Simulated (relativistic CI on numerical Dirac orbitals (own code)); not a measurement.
# Lv64+: q coefficients and field-shift factors

These numbers are calculated, not measured: Dirac-Coulomb-Breit CI, KLI orbitals optimised for each configuration, derivatives by finite differences, unscaled Slater integrals, QED left out (own radial code, finite nucleus).

Configuration list (outside the closed core [Kr] 4d10): 4f⁶, 4f⁵5s, 4f⁴5s². Levels of other configurations are missing.

With x = (α/α₀)² − 1 an excitation energy changes as ω = ω₀ + qx; K = 2q/ω₀ is the relative enhancement. Terms are leading LS components, so labels can repeat. The field-shift factor is F = δν/δ⟨r²⟩ for the transition from the lowest level.

Lowest level 4f⁶ ³P0.

```tsv
Level	ω₀ (cm⁻¹)	q (cm⁻¹)	K	F (GHz/fm²)
4f⁶ ⁵D1	365707	383100	2.1	196
4f⁶ ³K6	450121	368400	1.64	201
4f⁶ ⁵D2	462031	391700	1.7	210
4f⁶ ³F3	495057	388200	1.57	212
4f⁶ ³G4	521720	389300	1.49	215
4f⁶ ³H5	524643	385800	1.47	214
4f⁶ ⁷F0	763482	764900	2	394
4f⁶ ⁵D2	769642	749800	1.95	389
4f⁶ ⁵G6	807887	754300	1.87	397
4f⁶ ⁷F3	820462	766700	1.87	402
4f⁶ ³K7	838190	745900	1.78	397
4f⁶ ⁷F1	847556	771700	1.82	406
4f⁶ ⁷F4	848054	767000	1.81	405
```

At this charge energies of transitions that change n are usually good to better than 1 %, and those within a shell (Δn = 0) to a few per cent.
